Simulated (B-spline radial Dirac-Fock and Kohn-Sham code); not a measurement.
Calculated with a radial finite-basis atomic code, using Dirac-Fock energy differences between relaxed states, corrected for Breit and QED terms. Free neutral atoms.

Q: Order these X-ray lines by photon energy, lowest first.
A. Rn Lα2
B. Th Lβ2
C. Pa Lβ1
D. Os Lγ1
E. Yb Lβ15
F. Fm Lη

A: E (8743.6 eV), A (11596.6 eV), D (12091.3 eV), B (15618.8 eV), C (16702.7 eV), F (19426.3 eV).
